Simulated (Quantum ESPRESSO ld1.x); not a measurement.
Input (ld1.x (Quantum ESPRESSO 7.5)):

```
 &input
    zed=86.0,
    iswitch=1,
    rel=1,
    lsd=1,
    dft='PW',
    config='[Ar] 3d10',
    verbosity='high',
    prefix='ld1',
    max_out_wfc=37,
    file_charge='ld1.rho',
 /
```

Standard output:

```
     Program LD1 v.7.5 starts

     --------------------------- All-electron run ----------------------------

     scalar relativistic calculation

     atomic number is 86.00
     dft =PW   lsd =1 sic =0 latt =0  beta=0.20 tr2=1.0E-14
     Exchange-correlation= PW
                           (   1   4   0   0   0   0   0)
     mesh =2133 r(mesh) =  99.64887 a.u. xmin = -8.00 dx = 0.00800
     1 Ry =  13.60569312 eV, c = 137.03599908

     n l     nl                  e(Ry)          e(Ha)          e(eV)
     1 0     1S 1( 1.00)   -7502.784933752   -3751.392466876-102080.5893765
     2 0     2S 1( 1.00)   -1571.147500360    -785.573750180 -21376.5507409
     2 1     2P 1( 3.00)   -1371.090837663    -685.545418831 -18654.6411810
     3 0     3S 1( 1.00)    -561.348566576    -280.674283288  -7637.5363319
     3 1     3P 1( 3.00)    -504.181357748    -252.090678874  -6859.7368319
     3 2     3D 1( 5.00)    -452.270914297    -226.135457148  -6153.4592684
     1 0     1S 2( 1.00)   -7502.784933752   -3751.392466876-102080.5893765
     2 0     2S 2( 1.00)   -1571.147500360    -785.573750180 -21376.5507409
     2 1     2P 2( 3.00)   -1371.090837663    -685.545418831 -18654.6411810
     3 0     3S 2( 1.00)    -561.348566576    -280.674283288  -7637.5363319
     3 1     3P 2( 3.00)    -504.181357748    -252.090678874  -6859.7368319
     3 2     3D 2( 5.00)    -452.270914297    -226.135457148  -6153.4592684

     final scf error:  4.3E-15 reached in  14 iterations

     Etot =  -41500.509695 Ry,  -20750.254848 Ha, -564643.199359 eV
     Total magnetization:    0.00 Bohr mag.

     Ekin =   48307.748115 Ry,   24153.874058 Ha,  657260.396320 eV
     Encl =  -95896.021081 Ry,  -47948.010540 Ha,-1304731.834539 eV
     Eh   =    6636.550409 Ry,    3318.275204 Ha,   90294.868257 eV
     Exc  =    -548.787139 Ry,    -274.393569 Ha,   -7466.629397 eV

     normalization and overlap integrals

     s(1S/1S) =  1.000000  <r> =   0.0150  <r2> =    0.0003  r(max) =   0.0091
     s(1S/2S) = -0.045916
     s(1S/3S) = -0.020524
     s(2S/2S) =  1.000000  <r> =   0.0631  <r2> =    0.0047  r(max) =   0.0532
     s(2S/3S) = -0.013388
     s(2P/2P) =  1.000000  <r> =   0.0578  <r2> =    0.0041  r(max) =   0.0449
     s(2P/3P) = -0.010320
     s(3S/3S) =  1.000000  <r> =   0.1599  <r2> =    0.0292  r(max) =   0.1492
     s(3P/3P) =  1.000000  <r> =   0.1615  <r2> =    0.0302  r(max) =   0.1492
     s(3D/3D) =  1.000000  <r> =   0.1455  <r2> =    0.0246  r(max) =   0.1212
     s(1S/1S) =  1.000000  <r> =   0.0150  <r2> =    0.0003  r(max) =   0.0091
     s(1S/2S) = -0.045916
     s(1S/3S) = -0.020524
     s(2S/2S) =  1.000000  <r> =   0.0631  <r2> =    0.0047  r(max) =   0.0532
     s(2S/3S) = -0.013388
     s(2P/2P) =  1.000000  <r> =   0.0578  <r2> =    0.0041  r(max) =   0.0449
     s(2P/3P) = -0.010320
     s(3S/3S) =  1.000000  <r> =   0.1599  <r2> =    0.0292  r(max) =   0.1492
     s(3P/3P) =  1.000000  <r> =   0.1615  <r2> =    0.0302  r(max) =   0.1492
     s(3D/3D) =  1.000000  <r> =   0.1455  <r2> =    0.0246  r(max) =   0.1212

     ------------------------ End of All-electron run ------------------------
```

Run on one thread of a shared host, so times are rough (Intel(R) Xeon(R) Processor @ 2.60GHz): 0.6 s of CPU time, 0.65 s wall, 14 iterations on 2133 mesh points.
